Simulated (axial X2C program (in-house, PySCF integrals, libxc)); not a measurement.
# Photoelectron levels of LvF⁻ by EOM-IP-CCSD

Computed with an axial X2C code built on PySCF integrals: two-component X2C with atomic mean-field Coulomb and Gaunt terms, Gaussian nuclei, basis Lv dyall-acv3z, F dyall-av3z with contracted cores.

R = 2.293 Å (0.960 times 2.389 Å, the PBE0 minimum at charge -1 for the lowest determinant).

Vertical detachment energies of LvF⁻ to the states of LvF:

| Ω of LvF | vertical detachment energy (eV) | above lowest (cm⁻¹) | ionised spinor | one-hole weight |
| --- | --- | --- | --- | --- |
| 3/2 | 1.085 | 0 | 90% Lv pπ | 0.94 |
| 1/2 | 5.836 | 38317 | 52% F pσ, 23% F pπ, 18% Lv pπ | 0.90 |
| 3/2 | 6.468 | 43413 | 96% F pπ | 0.89 |
| 1/2 | 6.479 | 43509 | 71% F pπ, 23% F pσ | 0.91 |

This point took 15 s on 1 thread of Intel(R) Xeon(R) Processor @ 2.30GHz, on a shared host.

Reference electrons by ω block (each with its −ω partner): 1/2: 34, 3/2: 19, 5/2: 8, 7/2: 2. 14 electrons of LvF⁻ correlated (inner shells frozen), 94 natural virtual spinors (a truncated set); levels can be off by some tenths of an eV. Roots sought by Ω: (1/2: 4, 3/2: 3, 5/2: 1); rows need 60 % one-particle weight and stop where some Ω has no more roots. Missing are any skipped roots, higher Ω and states of a further excitation; these come out far too high here and may in truth be low or lowest. T1 of the reference 0.016 (Lee–Taylor). Number of frozen shells: Lv 6 s, 5 p, 4 d, 2 f; F 1 s.
